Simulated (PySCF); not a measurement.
B(Cl)2(Me)(OH2) (CH5BCl2O), SMILES B(Cl)(C)Cl.O (of its parts, which are bonded in the computed structure), neutral, multiplicity 1. Geometry: PBE-D3(BJ)/def2-SVP. The structure was generated by enumeration; whether it is a known compound was not checked.

Calculation: PBE-D3(BJ)/def2-SVP (PySCF).

Harmonic wavenumbers (cm⁻¹): 198, 200, 223, 234, 283, 289, 317, 445, 528, 585, 734, 804, 867, 997, 1062, 1290, 1387, 1390, 1541, 2976, 3069, 3071, 3503, 3582. Rotational constants (GHz): 3.286, 2.142, 1.927; symmetry number 1.

Task: Work out the zero-point energy and the ideal-gas rigid-rotor harmonic-oscillator thermochemistry at 298.15 K and 1 atm.

Result: ZPE = ½ Σ hcν = ½ × 29574 cm⁻¹ = 42.28 kcal/mol. H − E(el) = 47.42 kcal/mol. Entropy in cal/(mol K): translation 40.13, rotation 27.56, vibration 15.15, total 82.84. G − E(el) = 22.72 kcal/mol. Cp = 26.98 cal/(mol K).
